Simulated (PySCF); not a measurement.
One formula, C4H8Si, several structures.

PySCF, CAM-B3LYP/def2-SVPD, density fitting, gas phase; each molecule at its own PBE0-D3(BJ)/def2-SVP geometry, one conformer. Singlet excitations by full TDDFT with frozen cores and triplets by Tamm–Dancoff TDDFT. 

Torsions of the conformers computed, which needn't be the lowest (atom-mapped SMILES):
- `[CH2:1]=[CH:2][SiH:3]1[CH2:4][CH2:5]1`: C1–C2–Si3–C4 -27°
- `[SiH3:1][CH2:2][C:3]1=[CH:4][CH2:5]1`: Si1–C2–C3–C4 -101°
- `[CH2:1]=[CH:2][C@H:3]1[CH2:4][SiH2:5]1`: C1–C2–C3–C4 0°
- `[CH:1]#[C:2][SiH2:3][CH2:4][CH3:5]`: C2–Si3–C4–C5 58°

Reference: `C=C[SiH]1CC1`, with HOMO energy -7.75 eV, LUMO energy 0.24 eV, lowest singlet excitation 5.30 eV, lowest triplet excitation 3.71 eV, mean polarisability 75.4 au and dipole moment 0.66 D.

Changes against it:

| molecule | Δ electronic energy (kcal/mol) | Δ HOMO energy (eV) | Δ LUMO energy (eV) | Δ lowest singlet excitation (eV) | Δ lowest triplet excitation (eV) | Δ mean polarisability (au) | Δ dipole moment (D) |
| --- | --- | --- | --- | --- | --- | --- | --- |
| CC#C[SiH2]C | -13.6 | -1.14 | +0.81 | +0.62 | +1.20 | +1.7 | +0.70 |
| CC#CC[SiH3] | -0.1 | -0.54 | +0.85 | +1.03 | +1.60 | +2.4 | -0.17 |
| C#C[SiH2]CC | -4.0 | -1.60 | +0.67 | +0.69 | +1.20 | -1.6 | +0.12 |

Rows whose labels were lost:

| row | Δ electronic energy (kcal/mol) | Δ HOMO energy (eV) | Δ LUMO energy (eV) | Δ lowest singlet excitation (eV) | Δ lowest triplet excitation (eV) | Δ mean polarisability (au) | Δ dipole moment (D) |
| --- | --- | --- | --- | --- | --- | --- | --- |
| P | +19.7 | -0.27 | +0.83 | +0.88 | +0.36 | -0.8 | +0.23 |
| Q | +2.6 | +0.20 | +0.55 | +0.34 | +0.24 | +2.3 | +0.18 |

Problem. Which row belongs to which of `[SiH3]CC1=CC1` and `C=C[C@H]1C[SiH2]1`?

Solution. P = `[SiH3]CC1=CC1` and Q = `C=C[C@H]1C[SiH2]1`. P and Q are told apart most clearly by the electronic energy (+19.7 against +2.6 kcal/mol).

Problem. Which row has the smallest HOMO–LUMO gap and which the largest, and does the HOMO or the LUMO shift more there?

Solution. Smallest, counted from the reference: Q, +0.35 eV (HOMO +0.20, LUMO +0.55), the larger shift being that of the LUMO. Largest: `C#C[SiH2]CC`, +2.27 eV (HOMO -1.60, LUMO +0.67), the larger shift being that of the HOMO. The gap of the reference itself lies below all of them.

Time and hardware: 6 timed runs behind this (TDDFT CAM-B3LYP/def2-SVPD; inputs of 13 atoms) took 35 to 94 s of wall time each (median 67 s), on one thread of various Arm Neoverse processors. The hosts were shared with other jobs.
